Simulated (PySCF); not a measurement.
[AcCl2]+: from structure and modes to constants

These are results of PBE0 in PySCF with Ac Stuttgart RSC 1997 with ECP60, Cl def2-SVP; scalar-relativistic core potentials, no spin–orbit coupling; density-fitted integrals, not measurements.

The singlet minimum has C2v symmetry. Masses (u): Ac 227.02775, Cl 34.96885.

```xyz
3
charge 1 multiplicity 1, angstrom
Ac    0.0000    0.0000   -0.3443
Cl    2.0981    0.0000    1.1444
Cl   -2.0981    0.0000    1.1444
```

Harmonic wavenumbers (cm⁻¹): 63.6 (a1, ×1), 357.0 (b2, ×1), 362.1 (a1, ×1).

(1) What is the harmonic zero-point energy?

(2) Give the standard entropy (298.15 K, 1 bar) by its translational, rotational, vibrational and spin parts, and Cp.

Answers

(1) Half the sum of all 3 wavenumbers, 783/2 = 391 cm⁻¹, which is 4.7 kJ/mol (1 cm⁻¹ = 0.0119627 kJ/mol).

(2) Sackur–Tetrode with M = 296.97 u gives 179.9; rotation with symmetry number 2 gives 111.6; vibration 27.6; spin R ln 1 = 0.0. The total is 319.0 J/(mol K), and Cp = 4 R + 21.3 = 54.5 J/(mol K).

Other isomers or separated fragments may lie lower. With an element this heavy the missing spin–orbit coupling can shift these numbers.

Cost: the PySCF run behind this (3 atoms in its input) needed 36 s of wall time on 4 threads (processor not recorded).
